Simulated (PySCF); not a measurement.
Level of theory: PBE0-D3(BJ)/def2-TZVP (PySCF). Isolated molecules, 0 K electronic values unless said otherwise. 

Reference species (SMILES): `C[NH+]` (charge +1, multiplicity 3).

```yaml
highest_occupied_spin_orbital: -16.77 eV
```

After one change: the highest occupied spin orbital decreases by 0.31 eV.

Question: Name the change that produced these shifts. The new species is one of these.
(A) `[NH2+]`
(B) `[NH+]C=O`
(C) `[NH+][SiH3]`
(D) `C=C[NH+]`

Answer: B, `[NH+]C=O`
